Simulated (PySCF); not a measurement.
Geometry:
| atom | x (Å) | y (Å) | z (Å) |
| --- | --- | --- | --- |
| W1 | 0.052 | -0.003 | -0.140 |
| O2 | 0.039 | -0.020 | 2.208 |
| H3 | -0.422 | -0.783 | 2.575 |
| H4 | -0.397 | 0.755 | 2.583 |
| C5 | 0.086 | 0.011 | -2.115 |
| O6 | 0.105 | 0.018 | -3.268 |
| C7 | 2.121 | -0.021 | -0.149 |
| O8 | 3.263 | -0.031 | -0.214 |
| C9 | -2.003 | 0.015 | -0.224 |
| O10 | -3.146 | 0.026 | -0.329 |
| C11 | 0.082 | 2.057 | -0.168 |
| O12 | 0.101 | 3.202 | -0.231 |
| C13 | 0.049 | -2.063 | -0.199 |
| O14 | 0.051 | -3.207 | -0.283 |

[PySCF 2.14.0 with density-fitted response routines: coordinates at the PBE0-D3(BJ)/def2-SVP level; GIAO KT2/pcSseg-1 (def2-TZVP on W) shieldings; one conformer; in vacuum; rapidly exchanging positions averaged; scalar relativity only through the core potential]

δ = σ(ref) − σ, references computed at the same level: TMS for ¹³C, ¹H; ¹⁷O vs H2O.

```tsv
atoms	nucleus	count	δ (ppm)
C5	¹³C	1	200.5
O6	¹⁷O	1	408.7
C7/C9/C11/C13	¹³C	4	?
H3/H4	¹H	2	0.79
O8/O10/O12/O14	¹⁷O	4	?
O2	¹⁷O	1	-42.0
```

Fill in the missing shifts.

## Answers


- C7/C9/C11/C13: 187.4 ppm, carbon bonded to O, W
- O8/O10/O12/O14: 384.6 ppm, oxygen bonded to C

W is described by an effective core potential, so it has no shielding of its own here; spin–orbit effects on the atoms bonded to it, which can be large, are absent, and the values of these neighbours are rough. OH and NH positions are those of a molecule without intermolecular hydrogen bonds; in solution they move with solvent, concentration and temperature, and exchange usually removes their couplings. Shifts are as computed, not scaled to solution data. Of 1309 compounds with measured shifts, 239 miss one by over three times the rms of a fit or turn the order of signals round; such compounds aren't used in these exercises. Unscaled 17O shifts of doubly bonded oxygen tend to come out too high, by tens of ppm or more. Experimental scales use liquid or dissolved standards, which lie at an offset from isolated H2O (liquid H2O: subtract about 36 ppm).

The KT2/pcSseg-1 W:def2-TZVP NMR shielding run behind this (14 atoms in its input) took 4.5 min of wall time on one thread of AMD EPYC, with a peak memory of 1.2 GiB. The host was shared with other jobs.
